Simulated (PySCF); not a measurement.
Compound: C7H6F4.
SMILES: `FC(F)(C1=CCC=C[C@H]1F)F`

Torsions of this conformer, `[F:1][C@@H:2]1[CH:3]=[CH:4][CH2:5][CH:6]=[C:7]1[C:8]([F:9])([F:10])[F:11]`: C6–C7–C8–F9 -111°.

The closed-shell ground state was solved at several levels (PySCF, density fitting, gas phase, non-relativistic). Geometry: PBE0-D3(BJ)/def2-SVP; no solvent, vibrations or thermal averaging.

```json
{"level": "PBE0/pcSseg-1", "basis functions": "217", "HOMO (eV)": "-7.93", "LUMO (eV)": "-0.76", "gap (eV)": "7.17", "dipole (D)": "4.25"}
{"level": "HF/pcSseg-2", "basis functions": "480", "HOMO (eV)": "-10.43", "LUMO (eV)": "2.26", "gap (eV)": "12.69", "dipole (D)": "4.71"}
{"level": "wB97X-D/def2-SVPD", "basis functions": "280", "HOMO (eV)": "-9.79", "LUMO (eV)": "0.98", "gap (eV)": "10.77", "dipole (D)": "4.39"}
```

Task: What might B3LYP/pcJ-1 (357 basis functions) give for the same quantities?

Result: HOMO -7.69 eV, LUMO -0.96 eV, gap 6.73 eV, dipole 4.25 D.

Task: Over all these levels, which gives the widest orbital gap and which the narrowest?

Result: HF/pcSseg-2 (Hartree–Fock, all exact exchange) has the widest, 12.69 eV, and B3LYP/pcJ-1 (global hybrid, 20 % exact exchange) the narrowest, 6.73 eV. Functional and basis both differ between the two, so the spread mixes both effects. The HOMO need not be the same orbital at Hartree–Fock and at DFT levels.

Task: How far do the dipole and the HOMO energy spread over the levels?

Result: The dipole runs from 4.25 to 4.71 D (mean 4.40 D) and the HOMO from -10.43 to -7.69 eV.

Wall time of the runs with 17 atoms in the input: PBE0/pcSseg-1 NMR shielding, 18 s; TDDFT wB97X-D/def2-SVPD, 40 s; HF/pcSseg-2 NMR shielding, 57 s; B3LYP/pcJ-1 indirect spin-spin coupling, 66 s. They ran on 2 threads of Intel Xeon Platinum 8581C. The times give a sense of scale, and aren't a controlled comparison. The hosts were shared with other jobs, which can slow a run.
